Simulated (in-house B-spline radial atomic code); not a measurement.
How numerical settings move a run on Es²⁺, [Rn] 5f11. Computed with a B-spline radial code for spherical atoms: Dirac-Kohn-Sham PBE0, spherical fractional occupations, Fermi nucleus of rms radius 5.85048 fm.

Command:
```bash
python run_scf.py task.json out
```
Settings of the sound reference run:
```
Z                99
electrons        97
configuration    [Rn] 5f11
hamiltonian      dirac
method           pbe0
spin_polarised   False
nucleus          fermi
rms_radius       5.850477
mass_number      252
atomic_mass      252.083
speed_of_light   137.036
knot_spacing     0.22
spline_order     8
gauss_points     12
box_radius       22.22
max_iterations   70
damping          0.5
damped_steps     3
diis_vectors     10
tolerance        1e-08
start            Thomas-Fermi
```

Cost of the run: 2.9 s on 1 thread of Arm Neoverse N1, with other jobs on the host.

It converges in 11 iterations to -33966.017663 hartree, with 5f7/2 at -19.175 eV. The other runs change the listed settings, some to values that make no sense; their results aren't properties of the atom or ion. Radii are in bohr (the nuclear one in fm), a minus after a letter asks for a j subshell, and «unchanged» means within 1e-8 hartree. The run stops when the residual is below 10 × tolerance × max(1, Z/10), or a noise floor if that is larger, and the energy moves by less than 1e-8 × √|E| hartree; so very loose and very tight tolerances often act alike.

```tsv
changed settings	outcome
box_radius = 3.33	converged in 10 iterations, energy +3.50e-01 hartree from the reference, 5f7/2 level +4.4e+00 eV (the program warns: 5f7/2 reaches the box edge; 5d3/2 reaches the box edge)
spline_order = 7, gauss_points = 6, first_knot = 1.01e-05, max_iterations = 50, diis_vectors = 1	not converged after 50 iterations, last residual 7.3e+00, last energy +6.11e+02 hartree from the reference
box_radius = 0.89	converged in 8 iterations, energy +5.99e+02 hartree from the reference, 5f7/2 level +7.1e+02 eV (the program warns: 5f7/2 has a positive eigenvalue: unbound, held by the box; 5s1/2 has a positive eigenvalue: unbound, held by the box)
box_radius = 4.44	converged in 10 iterations, energy +2.45e-02 hartree from the reference, 5f7/2 level +6.3e-01 eV (the program warns: 5f7/2 reaches the box edge; 6s1/2 reaches the box edge)
diis_vectors = 1	not converged after 70 iterations, last residual 7.2e+00, last energy +6.11e+02 hartree from the reference
diis_vectors = 2	converged in 18 iterations, energy unchanged, 5f7/2 level -3.0e-05 eV
knot_spacing = 0.1, gauss_points = 8, max_iterations = 50, start = bare nucleus	converged in 14 iterations, energy -9.54e-06 hartree from the reference, 5f7/2 level -3.2e-06 eV
gauss_points = 16	converged in 11 iterations, energy unchanged
gauss_points = 5	converged in 11 iterations, energy -5.71e-06 hartree from the reference
box_radius = 44.44	converged in 11 iterations, energy unchanged, 5f7/2 level +3.5e-07 eV
diis_vectors = 0	converged in 18 iterations, energy unchanged, 5f7/2 level +2.7e-06 eV
diis_vectors = 4	converged in 11 iterations, energy unchanged, 5f7/2 level +2.3e-05 eV
spline_order = 5, max_iterations = 12, start = bare nucleus	not converged after 12 iterations, last residual 2.6e-05, last energy +1.27e-03 hartree from the reference
box_radius = 6.67	converged in 11 iterations, energy +1.82e-04 hartree from the reference, 5f7/2 level +1.2e-02 eV (the program warns: 5f7/2 reaches the box edge; 6p1/2 reaches the box edge)
gauss_points = 6	converged in 11 iterations, energy +2.43e-07 hartree from the reference
electrons = 98, configuration = [Xe] 4f14 5d10 5f11 6s2 6p7, max_iterations = 50	stopped with error: shell 6p holds at most 6 electrons
```

(1) What happens with gauss_points = 4?

(2) What happens with box_radius = 11.11?

(3) What happens with knot_spacing = 2, box_radius = 1.33, max_iterations = 50, damped_steps = 0, diis_vectors = 1?

(4) What happens with box_radius = 2.22?

## Answers

(1) Converged in 11 iterations, energy +1.25e-04 hartree from the reference, 5f7/2 level -7.3e-07 eV.

(2) Converged in 11 iterations, energy -1.90e-08 hartree from the reference, 5f7/2 level +2.7e-06 eV.

(3) Converged in 33 iterations, energy +7.53e+02 hartree from the reference, 5f7/2 level +1.9e+02 eV (the program warns: 5f7/2 has a positive eigenvalue: unbound, held by the box; 5d3/2 has a positive eigenvalue: unbound, held by the box).

(4) Converged in 9 iterations, energy +6.18e+00 hartree from the reference, 5f7/2 level +3.1e+01 eV (the program warns: 5f7/2 has a positive eigenvalue: unbound, held by the box; 5f5/2 has a positive eigenvalue: unbound, held by the box).
